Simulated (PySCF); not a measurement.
Compound: ZnCl2(py)2, C₁₀H₁₀Cl₂N₂Zn (singlet state).
Structure used (PBE0-D3(BJ)/def2-SVP), in Å, numbered top down from 1:
```
atom  x, y, z in Å
Zn1    1.5913    0.0134    1.0851
Cl2    1.0102   -0.0115    3.2340
Cl3    3.4020    0.0574   -0.2114
N4     0.4917    1.6536    0.3661
C5    -0.5186    2.1484    1.0861
C6    -1.2697    3.2317    0.6440
C7    -0.9467    3.8142   -0.5799
C8     0.1177    3.2976   -1.3158
C9     0.8173    2.2108   -0.8033
H10   -0.6919    1.6558    2.0492
H11   -2.0883    3.6132    1.2568
H12   -1.5153    4.6693   -0.9537
H13    0.4114    3.7322   -2.2729
H14    1.6800    1.7639   -1.3098
N15    0.5428   -1.6506    0.3419
C16    0.8755   -2.1742   -0.8410
C17    0.2029   -3.2702   -1.3698
C18   -0.8403   -3.8318   -0.6365
C19   -1.1698   -3.2844    0.6016
C20   -0.4466   -2.1888    1.0601
H21    1.7208   -1.6927   -1.3452
H22    0.5003   -3.6765   -2.3379
H23   -1.3875   -4.6950   -1.0236
H24   -1.9719   -3.7020    1.2127
H25   -0.6274   -1.7198    2.0337
```

Definitions: NICS(0) = −σiso at the ring centroid; NICS(1) = −σiso and NICS(1)zz = −σzz at ±1 Å along the ring normal z. Level: GIAO B3LYP/pcSseg-1 (pcSseg-2 on Zn) (PySCF, non-relativistic, gas phase) on the PBE0-D3(BJ)/def2-SVP geometry, one conformer.

Ring bond lengths (Å): N4–C5 1.336, C5–C6 1.390, C6–C7 1.393, C7–C8 1.393, C8–C9 1.390, C9–N4 1.336; N15–C16 1.336, C16–C17 1.390, C17–C18 1.393, C18–C19 1.393, C19–C20 1.391, C20–N15 1.336.

**Question.** What do the NICS probes read (ppm)?

**Answer.** 
```csv
ring,type,NICS(0),"NICS(1), two faces","NICS(1)zz, two faces",rms pucker (Å),"centre to ring atoms, mean (Å)"
N4–C5–C6–C7–C8–C9,6-membered ring with N,-7.4,-11.0 / -11.1,-27.2 / -26.7,0.00,1.37
N15–C16–C17–C18–C19–C20,6-membered ring with N,-7.4,-11.0 / -11.1,-27.2 / -26.7,0.00,1.37
```

**Question.** What can be read from them?

**Answer.** 
- N4–C5–C6–C7–C8–C9: mean NICS(1)zz -27.0 ppm, shielded.
- N15–C16–C17–C18–C19–C20: mean NICS(1)zz -27.0 ppm, shielded.

**Question.** At the second NICS(1) probe listed for ring N4–C5–C6–C7–C8–C9, 1 Å off the ring, how large is the induced field along the normal in 7.05 T applied along it?

**Answer.** NICSzz × B0 = -26.7 ppm × 7.05 T = -188 μT, against the applied field.

**Question.** List the ring angles.

**Answer.** 
- N4–C5–C6–C7–C8–C9: N4 120.1°, C5 121.7°, C6 118.7°, C7 119.1°, C8 118.6°, C9 121.7°; sum 720.0° against 720° for a flat convex ring.
- N15–C16–C17–C18–C19–C20: N15 120.2°, C16 121.7°, C17 118.7°, C18 119.1°, C19 118.7°, C20 121.7°; sum 720.0° against 720° for a flat convex ring.

**Question.** What are the shieldings of the ring atoms and their hydrogens in the same run (means over atoms taken as equivalent)?

**Answer.** 
```
   atoms                    environment  σ isotropic (ppm)  principal values of the symmetric part, first atom (ppm)
 N4 (×2)  nitrogen bonded to 2 C and Zn              -44.1                                     -237.1, -162.5, 267.5
 C5 (×4)    carbon bonded to C, N and H               22.9                                         -86.4, 5.7, 149.4
 C6 (×4)     carbon bonded to 2 C and H               49.4                                        -63.9, 42.5, 169.6
 C7 (×2)     carbon bonded to 2 C and H               34.0                                        -82.7, 10.6, 174.1
H10 (×4)             hydrogen on carbon              21.76                                          14.1, 20.0, 31.2
H11 (×4)             hydrogen on carbon              24.07                                          20.5, 24.3, 27.5
H12 (×2)             hydrogen on carbon              23.66                                          20.2, 24.3, 26.4
```

**Question.** How do the values depend on the level or the medium?

**Answer.** 
```tsv
level	NICS(0), N4–C5–C6–C7–C8–C9	mean NICS(1)zz, N4–C5–C6–C7–C8–C9	NICS(0), N15–C16–C17–C18–C19–C20	mean NICS(1)zz, N15–C16–C17–C18–C19–C20
B3LYP/pcSseg-1 (pcSseg-2 on Zn), gas	-7.4	-27.0	-7.4	-27.0
PBE/pcSseg-1 (pcSseg-2 on Zn), gas	-7.1	-26.3	-7.1	-26.3
PBE0/pcSseg-1 (pcSseg-2 on Zn), gas	-7.5	-27.3	-7.5	-27.3
```

The geometry is the same throughout.

Wall times with 25 atoms in the input: B3LYP/pcSseg-1 Zn:pcSseg-2 NMR shielding, 78 s; PBE/pcSseg-1 Zn:pcSseg-2 NMR shielding, 79 s; PBE0/pcSseg-1 Zn:pcSseg-2 NMR shielding, 98 s. They ran on 2 threads of Intel Xeon 6975P-C. Each time covers all that its run computed. The hosts were shared with other jobs.
